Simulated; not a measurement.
Bi III, 81 electrons, occupied as [Xe] 4f14 5d10 6s1.5 6p1.5 (fractional occupations, a model configuration).

Method: scalar-relativistic Kohn-Sham, TASK exchange with Perdew-Wang LDA correlation, spin-polarised, spherical densities, finite nucleus; open shells are filled with parallel spins first (spin-orbit coupling, left out, can overturn this in heavy ions); meta-GGA in the generalised Kohn-Sham scheme; Fermi nuclear charge, rms radius 5.5211 fm; computed with a radial shooting solver on a logarithmic mesh with Libxc functionals.

Energy parts (Ry):
part                        energy
total                  -43047.2037
kinetic                 48788.9805
electron-nucleus      -107472.7379
Hartree                 16419.7765
exchange-correlation     -783.2228

Orbitals (lengths in bohr, moments of r in powers of bohr; r(max) is where P^2 peaks):
orbital  occ.  eigenvalue (Ry)       <r^4>    r(max)
1s up       1        -6670.341   3.338e-07  0.009663
1s down     1        -6670.337   3.338e-07  0.009663
2s up       1        -1202.546  0.00004795   0.05621
2s down     1        -1202.545  0.00004795   0.05621
2p up       3        -1029.226  0.00004011   0.04691
2p down     3        -1029.224  0.00004011   0.04691
3s up       1        -292.3714    0.001718    0.1585
3s down     1        -292.3696    0.001718    0.1585
3p up       3        -242.6960    0.001928    0.1589
3p down     3        -242.6938    0.001928    0.1589
3d up       5        -192.5351    0.001482    0.1295
3d down     5        -192.5333    0.001482    0.1295
4s up       1        -68.74457     0.03731    0.3562
4s down     1        -68.74041     0.03730    0.3562
4p up       3        -52.38551     0.05020    0.3762
4p down     3        -52.38070     0.05019    0.3762
4d up       5        -33.56789     0.06695    0.3817
4d down     5        -33.56238     0.06693    0.3817
5s up       1        -13.35286      0.8787    0.7721
5s down     1        -13.34300      0.8789    0.7724
4f up       7        -12.79593      0.1046    0.3424
4f down     7        -12.79006      0.1046    0.3424
5p up       3         -8.69961       1.558    0.8610
5p down     3         -8.69278       1.542    0.8614
5d up       5         -3.44938       5.204     1.030
5d down     5         -3.41440       4.615     1.028
6s up       1         -2.46663       34.65     1.847
6s down   0.5         -2.20391       30.22     1.778
6p up     1.5         -1.51906       75.92     2.254

The highest occupied level is 6p up at -20.668 eV. The density falls to 0.001 e/bohr^3 at r = 3.96 bohr.

Empty levels of this run are not shown, since the potential may be unsettled where no density lies.

Timing: the run behind this needed 0.36 s of wall time on one thread (processor not recorded).
